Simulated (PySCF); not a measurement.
C2H8FGaS, singlet, geometry from GFN2-xTB (such geometries of metal compounds can be far from the true shape); CASSCF(2,4)/STO-3G (PySCF).

Input for PySCF:
```python
from pyscf import gto, scf, mcscf
import numpy

mol = gto.M(
    atom='''
Ga    0.28622399    0.35660660    0.37454027
F     1.62409042   -0.34650262   -0.60738574
C     0.08578130   -0.67002098    2.12076557
H    -0.96264369   -0.85124996    2.36244676
H     0.52961660   -0.11963393    2.95177255
H     0.59979671   -1.63035027    2.03977053
C    -0.23029844    2.18498796   -0.35650642
H    -1.31326120    2.29699958   -0.42988885
H     0.20538703    2.31561309   -1.34950421
H     0.14495248    2.98426253    0.28437573
S    -1.30347276   -1.19857780   -1.21407488
H    -0.56814969   -0.70129548   -2.20431142
H    -0.40278907   -2.14318375   -0.95929475
''',
    basis='sto-3g',
    verbose=4,
)

mf = scf.RHF(mol)
mf.kernel()
mc = mcscf.CASSCF(mf, 4, 2)
mc.fix_spin_(ss=0.0)
mc.kernel()
occ = numpy.linalg.eigvalsh(mc.fcisolver.make_rdm1(mc.ci, mc.ncas, mc.nelecas))[::-1]
ss = mc.fcisolver.spin_square(mc.ci, mc.ncas, mc.nelecas)[0]
print('natural occupations', occ.round(4), ' <S^2>', round(ss, 4))
```

Q: What does PySCF print? Leave out banner, timings and long lists.

A: 
```
PySCF version 2.14.0

[INPUT] verbose = 4
[INPUT] num. atoms = 13
[INPUT] num. electrons = 76
[INPUT] charge = 0
[INPUT] spin (= nelec alpha-beta = 2S) = 0
[INPUT] symmetry False subgroup None
[INPUT] Mole.unit = angstrom
[INPUT] Symbol           X                Y                Z      unit          X                Y                Z       unit  Magmom
[...]
nuclear repulsion = 465.707238880099
number of shells = 30
number of NR pGTOs = 150
number of NR cGTOs = 50
basis = sto-3g
ecp = {}

******** <class 'pyscf.scf.hf.RHF'> ********
method = RHF
initial guess = minao
damping factor = 0
level_shift factor = 0
DIIS = <class 'pyscf.scf.diis.CDIIS'>
diis_start_cycle = 1
diis_space = 8
diis_damp = 0
SCF conv_tol = 1e-09
SCF conv_tol_grad = None
SCF max_cycles = 50
direct_scf = True
direct_scf_tol = 1e-13
Set gradient conv threshold to 3.16228e-05
Initial guess from minao.
init E= -2468.66250325525
[...]
cycle= 1 E= -2471.34559238038  delta_E= -2.68  |g|= 0.585  |ddm|= 3.86
[...]
cycle= 2 E= -2471.55543560962  delta_E= -0.21  |g|= 0.126  |ddm|= 1.43
[...]
cycle= 3 E= -2471.56400382888  delta_E= -0.00857  |g|= 0.0354  |ddm|= 0.268
[...]
cycle= 4 E= -2471.56489154518  delta_E= -0.000888  |g|= 0.0121  |ddm|= 0.0901
[...]
cycle= 5 E= -2471.56502212147  delta_E= -0.000131  |g|= 0.00375  |ddm|= 0.0373
[...]
cycle= 6 E= -2471.56504223971  delta_E= -2.01e-05  |g|= 0.00148  |ddm|= 0.0157
[...]
cycle= 7 E= -2471.56504627434  delta_E= -4.03e-06  |g|= 0.000788  |ddm|= 0.00719
[...]
cycle= 8 E= -2471.56504796114  delta_E= -1.69e-06  |g|= 0.000422  |ddm|= 0.0053
[...]
cycle= 9 E= -2471.56504857735  delta_E= -6.16e-07  |g|= 0.000153  |ddm|= 0.00425
[...]
cycle= 10 E= -2471.56504864263  delta_E= -6.53e-08  |g|= 5.66e-05  |ddm|= 0.00139
[...]
cycle= 11 E= -2471.56504864932  delta_E= -6.68e-09  |g|= 2.13e-05  |ddm|= 0.000394
[...]
cycle= 12 E= -2471.56504865022  delta_E= -9.05e-10  |g|= 5.82e-06  |ddm|= 0.000158
[...]
Extra cycle  E= -2471.56504865027  delta_E= -4.18e-11  |g|= 3.8e-06  |ddm|= 1.89e-05
converged SCF energy = -2471.56504865027

******** <class 'pyscf.mcscf.mc1step.CASSCF'> ********
CAS (1e+1e, 4o), ncore = 37, nvir = 9
max_cycle_macro = 50
max_cycle_micro = 4
conv_tol = 1e-07
conv_tol_grad = None
orbital rotation max_stepsize = 0.02
orbital rotation threshold for CI restart = 0.01
augmented hessian ah_max_cycle = 30
augmented hessian ah_conv_tol = 1e-12
augmented hessian ah_linear dependence = 1e-14
augmented hessian ah_level shift = 1e-08
[...]
CASCI E = -2471.56810458694  S^2 = 0.0000000
[...]
macro iter  14 ( 21 JK    4 micro), CASSCF E = -2471.58140839108  dE = -2.72976649e-04  S^2 = 0.0000000
               |grad[o]|=0.00375  |grad[c]|=0.000853  |ddm|=0.00475  |maxRot[o]|= 0.07
macro iter  15 (  7 JK    2 micro), CASSCF E = -2471.58154351817  dE = -1.35127090e-04  S^2 = 0.0000000
               |grad[o]|=0.002  |grad[c]|=0.0011  |ddm|=0.00852  |maxRot[o]|=0.0376
macro iter  16 ( 10 JK    4 micro), CASSCF E = -2471.58156066495  dE = -1.71467764e-05  S^2 = 0.0000000
               |grad[o]|=0.00274  |grad[c]|=0.00119  |ddm|=0.00669  |maxRot[o]|=0.0319
macro iter  17 (  9 JK    4 micro), CASSCF E = -2471.58156114691  dE = -4.81963980e-07  S^2 = 0.0000000
               |grad[o]|=0.00102  |grad[c]|=0.00149  |ddm|=0.00342  |maxRot[o]|=0.0332
macro iter  18 ( 21 JK    4 micro), CASSCF E = -2471.58163250877  dE = -7.13618642e-05  S^2 = 0.0000000
               |grad[o]|=0.00119  |grad[c]|=0.00257  |ddm|=0.00191  |maxRot[o]|= 0.28
macro iter  19 ( 21 JK    4 micro), CASSCF E = -2471.58181645836  dE = -1.83949588e-04  S^2 = 0.0000000
               |grad[o]|=0.000594  |grad[c]|=0.00209  |ddm|=0.00127  |maxRot[o]|= 0.29
macro iter  20 ( 17 JK    4 micro), CASSCF E = -2471.58186230029  dE = -4.58419295e-05  S^2 = 0.0000000
               |grad[o]|=0.000756  |grad[c]|=0.0002  |ddm|=0.00282  |maxRot[o]|=0.128
macro iter  21 ( 13 JK    4 micro), CASSCF E = -2471.58186503580  dE = -2.73550859e-06  S^2 = 0.0000000
               |grad[o]|=0.000387  |grad[c]|=0.00053  |ddm|=0.00225  |maxRot[o]|=0.00521
macro iter  22 (  3 JK    1 micro), CASSCF E = -2471.58186825335  dE = -3.21755124e-06  S^2 = 0.0000000
               |grad[o]|=0.000381  |grad[c]|=0.000703  |ddm|=0.00118  |maxRot[o]|=0.00652
macro iter  23 (  7 JK    3 micro), CASSCF E = -2471.58186873773  dE = -4.84377779e-07  S^2 = 0.0000000
               |grad[o]|=0.00036  |grad[c]|=5.77e-05  |ddm|=0.000934  |maxRot[o]|=0.00423
macro iter  24 (  3 JK    1 micro), CASSCF E = -2471.58186876755  dE = -2.98209670e-08  S^2 = 0.0000000
               |grad[o]|=4.02e-05  |grad[c]|=8.26e-05  |ddm|=0.000142  |maxRot[o]|=0.000512
1-step CASSCF converged in  24 macro (404 JK  87 micro) steps
CASSCF canonicalization
Density matrix diagonal elements [1.95983250e+00 6.06189535e-04 3.91910923e-02 3.70215350e-04]
CASSCF energy = -2471.58186876755
CASCI E = -2471.58186876755  E(CI) = -1.29919719068448  S^2 = 0.0000000
natural occupations [1.9647e+00 3.4500e-02 4.0000e-04 4.0000e-04]  <S^2> 0.0
```
